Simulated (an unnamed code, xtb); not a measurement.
One start, two levels: CH8OSi2 (intended: SMILES CO[SiH2][SiH3]), flat 2D drawing with 0.05 A of noise.

```xyz
12

C     -0.1644     1.8809    -1.7469
O      1.0503     0.6032    -0.9903
Si     0.4426    -0.5420     0.2484
Si    -0.0476    -1.5240     1.6472
H      0.6126     2.2261    -2.3555
H     -0.9625     1.4705    -0.9928
H     -0.8066     2.5952    -2.0534
H     -1.0154     0.2017     0.2574
H      1.7616    -1.1467     0.2678
H     -1.5229    -0.9082     1.4735
H      1.1958    -2.2893     1.5628
H     -0.5433    -2.5675     2.6820
```
Charge 0, spin multiplicity 1.

With GFN2-xTB as run in xtb 6.7.1 the first stationary point (minimum) lies 1876.2 kJ/mol below the start; the intended bonds are there; point group C1.

What does B3LYP (VWN5)/def2-TZVP, restricted in the unnamed code give from the same start?

The same connectivity: the first stationary point (minimum) lies 1682.1 kJ/mol below the start; the intended bonds are there; point group Cs.
Bond lengths (Å): C1–O2 1.420, C1–H5 1.095, C1–H6 1.095, C1–H7 1.090, O2–Si3 1.652, Si3–Si4 2.348, Si3–H8 1.491, Si3–H9 1.491, Si4–H10 1.484, Si4–H11 1.486, Si4–H12 1.484; angles (°): O2–C1–H5 111.3, O2–C1–H6 111.3, O2–C1–H7 108.1, H5–C1–H6 108.8, H5–C1–H7 108.7, H6–C1–H7 108.7, C1–O2–Si3 124.1, O2–Si3–Si4 107.2, O2–Si3–H8 110.5, O2–Si3–H9 110.5, Si4–Si3–H8 111.1, Si4–Si3–H9 111.1, H8–Si3–H9 106.5, Si3–Si4–H10 110.9 (the first ones only).  Bonds are judged by distance (1.2 times the sum of covalent radii, 1.32 for bridging hydrogen, 1.5 where pieces are held stiffly; atoms across a flat four-ring of two O, N, S or halogen bridges, and doubly bridged s-block atoms, are not joined).
